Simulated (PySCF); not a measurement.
# Two-component Hartree-Fock for Rn⁸¹⁺ (radon, charge +81)

Start: [He] 2s2 2p1; 2p3/2 filled at m_j = +3/2. Calculated with PySCF 2.14 in an even-tempered Gaussian basis (16 s from 76 bohr⁻², ratio 2.4; 13 p from 99 bohr⁻², ratio 2.4; 5 d from 310 bohr⁻², ratio 2.6; 4 f from 470 bohr⁻², ratio 2.6): generalised Hartree-Fock with the X2C-1e Hamiltonian and a Gaussian nucleus; one run each with spin-orbit coupling (SO) screened by Boettger's factors, then bare. This is a chosen level, not necessarily the ground level.

```
spinor shell  electrons  ε, screened SO (eV)  ε, bare SO (eV)  weight of nominal j (bare SO)  rms radius, bare SO (bohr)
       1s1/2          2            -109466.4        -109466.9                          1.000                      0.0168
       2s1/2          2             -27156.4         -27156.6                          1.000                      0.0659
       2p3/2          1             -23896.1         -23878.7                          1.000                      0.0629
```

| quantity | screened SO | bare SO |
| --- | --- | --- |
| E (hartree) | -11157.18783 | -11156.54993 |
| M_J | 3/2 | 3/2 |
| ⟨J²⟩ | 3.750 | 3.750 |
| ⟨L²⟩ | 2.000 | 2.000 |
| ⟨S²⟩ | 0.750 | 0.750 |

Each row is a mean over spinors that exchange with the open shell spreads, by up to 79.798 eV (2s1/2).

Breit and QED terms are absent; they matter most for the inner s and p1/2 levels.

Densities and radii are taken from the X2C orbitals without a picture-change correction, which distorts them close to the nucleus.
